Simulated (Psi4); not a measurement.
C$_{3}$H$_{10}$GaN (SMILES C[NH][Ga]([CH3])[CH3]), singlet, geometry from GFN2-xTB (such geometries of metal compounds can be far from the true shape).

Psi4 was given this input:
```
memory 2 GB

molecule mol {
0 1
Ga    0.124448    0.004206    0.368772
C    -0.089467   -1.120196    2.050856
H     0.877449   -1.504446    2.385259
H    -0.755015   -1.968025    1.874148
H    -0.501707   -0.521506    2.866891
C     1.215597    1.706697    0.128582
H     1.989006    1.569812   -0.631537
H     1.703655    1.991401    1.063674
H     0.578448    2.535681   -0.189951
N    -0.788553   -0.612472   -1.103531
C    -0.845683   -0.053430   -2.449063
H    -1.351199   -1.455510   -1.048818
H    -1.869493    0.216822   -2.733072
H    -0.458748   -0.755401   -3.196990
H    -0.233107    0.849649   -2.479065
}

set {
  basis sto-3g
  reference rks
}

energy('pbe')
print_variables()
```

Q: What does this run give for the number of basis functions, dipole moment, total energy, nuclear repulsion energy?

A: 
The number of basis functions is 48 and the dipole moment comes out as 2.03 D. The total energy is -2074.638368 Ha and the nuclear repulsion energy is 358.1622 Eh.

Q: Roughly what does it cost on one core?

A: very roughly 16 core-seconds.
